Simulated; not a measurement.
Results of a calculation; reference values are marked as such.
Neutral tennessine, configuration [Rn] 5f14 6d9.75 7s2 7p5 7d0.25 (fractional occupations, a model configuration).

Level of theory: Dirac Kohn-Sham, PBE, spin-unpolarised, spherical densities, point nucleus; open shells are shared between the two j in proportion to 2j + 1 (a radial shooting solver on a logarithmic mesh with Libxc functionals).

Energy parts (hartree):
part                        energy
total                  -53839.7167
kinetic                 85084.7471
electron-nucleus      -156879.1395
Hartree                 18732.3169
exchange-correlation     -777.6411

Orbitals (lengths in bohr, moments of r in powers of bohr; <r^-3> diverges for s and p1/2; r(max) is where P^2 peaks):
orbital	occ.	eigenvalue (hartree)	r(max)	<r^2>	<r^-3>	small-component weight
1s1/2	2	-8053.152	0.004490	0.0001162	-	2.37e-01
2s1/2	2	-1676.522	0.03120	0.001642	-	5.92e-02
2p1/2	2	-1623.330	0.01965	0.001042	-	5.92e-02
2p3/2	4	-1102.111	0.03281	0.002199	88000	4.26e-02
3s1/2	2	-453.7466	0.09106	0.01106	-	2.07e-02
3p1/2	2	-430.8784	0.08270	0.009656	-	2.07e-02
3p3/2	4	-303.6223	0.1080	0.01570	24470	1.57e-02
3d3/2	4	-273.4658	0.08130	0.01142	4446	1.56e-02
3d5/2	6	-253.3612	0.08723	0.01291	2834	1.47e-02
4s1/2	2	-132.9508	0.2026	0.04990	-	8.16e-03
4p1/2	2	-122.2488	0.1974	0.04844	-	8.03e-03
4p3/2	4	-85.43381	0.2433	0.07240	7329	6.13e-03
4d3/2	4	-70.60813	0.2293	0.06815	1314	5.89e-03
4d5/2	6	-65.06489	0.2405	0.07469	804.5	5.53e-03
4f5/2	6	-45.68222	0.1953	0.06295	222.0	5.17e-03
4f7/2	8	-44.02782	0.2000	0.06578	199.0	5.02e-03
5s1/2	2	-36.46382	0.4018	0.1902	-	3.17e-03
5p1/2	2	-31.70498	0.4054	0.1970	-	3.04e-03
5p3/2	4	-20.81909	0.4898	0.2889	2163	2.26e-03
5d3/2	4	-14.43057	0.5025	0.3193	356.2	2.01e-03
5d5/2	6	-12.96655	0.5248	0.3495	213.4	1.87e-03
5f5/2	6	-5.31826	0.5519	0.4441	46.44	1.44e-03
5f7/2	8	-4.98282	0.5634	0.4649	40.98	1.39e-03
6s1/2	2	-7.69902	0.7807	0.7452	-	1.03e-03
6p1/2	2	-5.90280	0.8151	0.8361	-	9.19e-04
6p3/2	4	-3.35343	1.003	1.304	477.9	6.07e-04
6d3/2	3.9	-1.33330	1.148	1.931	57.99	4.14e-04
6d5/2	5.85	-1.10252	1.212	2.195	32.98	3.65e-04
7s1/2	2	-0.97714	1.664	3.841	-	2.13e-04
7p1/2	1.66667	-0.52919	1.875	5.333	-	1.51e-04
7p3/2	3.33333	-0.22632	2.535	10.62	46.89	7.19e-05
7d3/2	0.1	-0.01023	19.46	399.2	0.06906	1.11e-06
7d5/2	0.15	-0.01000	19.73	421.4	0.02859	8.27e-07

The highest occupied level is 7d5/2 at -0.272 eV. Summed over all electrons, <r^2> = 197.9 bohr^2, which gives a Langevin (diamagnetic) susceptibility term of -157 x 10^-6 cm^3/mol.

Run time: the run behind this took 0.67 s (wall time) on one thread (processor not recorded).
